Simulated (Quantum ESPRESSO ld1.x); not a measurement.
Values are calculated unless marked as measured or tabulated.
Task: The aim is neutral americium in [Rn] 5f7 7s2. What will ld1.x (Quantum ESPRESSO 7.5) do with this input?

```
 &input
    zed=95.0,
    iswitch=7,
    rel=0,
    lsd=1,
    dft='PZ',
    config='[Rn] 5f7 7s2',
    verbosity='high',
    prefix='ld1',
    max_out_wfc=37,
    file_charge='ld1.rho',
 /
```

Result: Refused. The program stops in ld1_readin with "wrong iswitch": iswitch takes 1 to 4.

Output (excerpt):

```
     Program LD1 v.7.5 starts

 %%%%%%%%%%%%%%%%%%%%%%%%%%%%%%%%%%%%%%%%%%%%%%%%%%%%%%%%%%%%%%%%%%%%%%%%%%%%%%
     Error in routine ld1_readin (1):
     wrong iswitch
 %%%%%%%%%%%%%%%%%%%%%%%%%%%%%%%%%%%%%%%%%%%%%%%%%%%%%%%%%%%%%%%%%%%%%%%%%%%%%%

     stopping ...
```

Run on one thread of a shared host, so times are rough (Intel(R) Xeon(R) Processor @ 2.60GHz): 0.27 s of CPU time, 0.89 s wall, peak memory 26 MiB.
